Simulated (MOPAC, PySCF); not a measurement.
[Zn(OCH3)(N(CH3)2)], neutral singlet in the gas phase. 

Cartesian coordinates (Å):
```xyz
15

Zn    -0.3245     0.2853     0.4335
O     -1.6977    -0.7841     0.1412
C     -2.4551    -0.8405    -1.0306
H     -3.2492    -1.6030    -0.9150
H     -1.8661    -1.1306    -1.9275
H     -2.9672     0.1149    -1.2763
N      1.0927     1.2436     1.0055
C      0.9486     2.5993     1.4764
C      2.4348     0.9410     0.5725
H      1.6325     2.8003     2.3291
H      1.1786     3.3685     0.7034
H     -0.0759     2.7926     1.8361
H      2.7857     1.5753    -0.2741
H      3.1639     1.0917     1.3978
H      2.5261    -0.1107     0.2536
```
Charge 0, multiplicity 1.

All levels are single points at this geometry (r2SCAN-D4/def2-SVP); Pople sets use spherical d functions. Orbital energies aren't observables, and empty levels follow the basis.

TPSSh-D3(BJ)/def2-TZVP in PySCF gives HOMO (eV) = -5.24.

Q: Estimate the HOMO (eV) from each of these levels: B3LYP-D3(BJ)/def2-TZVP in PySCF; PBE-D3(BJ)/def2-TZVP in PySCF; B3LYP/3-21G in PySCF; B3LYP/6-31G* (LANL2DZ on Zn) in PySCF; B3LYP/LANL2DZ in PySCF; M06-2X/6-31G* (LANL2DZ on Zn) in PySCF; PBE/6-31G* (LANL2DZ on Zn) in PySCF; SVWN5/6-31G* (LANL2DZ on Zn) in PySCF; HF/3-21G in PySCF; HF/6-31G* (LANL2DZ on Zn) in PySCF; PM6 in MOPAC; PM7 in MOPAC.

A: 
```json
[
 {"level": "B3LYP-D3(BJ)/def2-TZVP in PySCF", "HOMO (eV)": "-5.75"},
 {"level": "PBE-D3(BJ)/def2-TZVP in PySCF", "HOMO (eV)": "-4.70"},
 {"level": "B3LYP/3-21G in PySCF", "HOMO (eV)": "-5.19"},
 {"level": "B3LYP/6-31G* (LANL2DZ on Zn) in PySCF", "HOMO (eV)": "-5.38"},
 {"level": "B3LYP/LANL2DZ in PySCF", "HOMO (eV)": "-5.32"},
 {"level": "M06-2X/6-31G* (LANL2DZ on Zn) in PySCF", "HOMO (eV)": "-6.93"},
 {"level": "PBE/6-31G* (LANL2DZ on Zn) in PySCF", "HOMO (eV)": "-4.30"},
 {"level": "SVWN5/6-31G* (LANL2DZ on Zn) in PySCF", "HOMO (eV)": "-4.43"},
 {"level": "HF/3-21G in PySCF", "HOMO (eV)": "-8.61"},
 {"level": "HF/6-31G* (LANL2DZ on Zn) in PySCF", "HOMO (eV)": "-8.83"},
 {"level": "PM6 in MOPAC", "HOMO (eV)": "-8.16"},
 {"level": "PM7 in MOPAC", "HOMO (eV)": "-7.55"}
]
```
